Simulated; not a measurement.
Results of a calculation; reference values are marked as such.
All-electron atom: Rf71+ in [Ar] 3d10 4s2 4p3. Level of theory: scalar-relativistic Kohn-Sham, PBE, spin-polarised, spherical densities, finite nucleus; open shells are filled with parallel spins first (spin-orbit coupling, left out, can overturn this in heavy ions); Fermi nuclear charge, rms radius 5.95 fm (estimated from 0.836 A^(1/3) + 0.57 fm) (a radial shooting solver on a logarithmic mesh with Libxc functionals).

Unscreened Slater integrals over Kohn-Sham orbitals (hartree). They are taken over the spin-up orbitals. Empty in this configuration: 4d.

F0(4p,4p): 3.5303
F2(4p,4p): 1.8172
F0(4p,4s): 3.6335
G1(4p,4s): 2.3898
F0(4p,3d): 4.4476
F2(4p,3d): 1.3341
G1(4p,3d): 0.43032
G3(4p,3d): 0.44108
F0(4p,3p): 4.3794
F2(4p,3p): 1.4130
G0(4p,3p): 0.39294
G2(4p,3p): 0.46795
F0(4p,4d): 3.5460
F2(4p,4d): 1.7951
G1(4p,4d): 2.2113
G3(4p,4d): 1.4244
F0(4s,4s): 3.7533
F0(4s,3d): 4.6518
G2(4s,3d): 0.48512
F0(4s,3p): 4.5756
G1(4s,3p): 0.49478
F0(4s,4d): 3.6550
G2(4s,4d): 1.8060
F0(3d,3d): 7.8361
F2(3d,3d): 4.0251
F4(3d,3d): 2.5978
F0(3d,3p): 7.3653
F2(3d,3p): 3.5398
G1(3d,3p): 3.8577
G3(3d,3p): 2.5591
F0(3d,4d): 4.5405
F2(3d,4d): 1.4228
F4(3d,4d): 0.73063
G0(3d,4d): 0.44532
G2(3d,4d): 0.58407
G4(3d,4d): 0.46513
F0(3p,3p): 7.1058
F2(3p,3p): 3.5257
F0(3p,4d): 4.4279
F2(3p,4d): 1.4121
G1(3p,4d): 0.34710
G3(3p,4d): 0.36996
F0(4d,4d): 3.5760
F2(4d,4d): 1.8072
F4(4d,4d): 1.2349

Derived for the open shells (J is the average intra-shell exchange parameter used in DFT+U). 4p: J = F2/5 = 0.3634 hartree.

Timing: the run behind this took 0.18 s of wall time on one thread (processor not recorded).
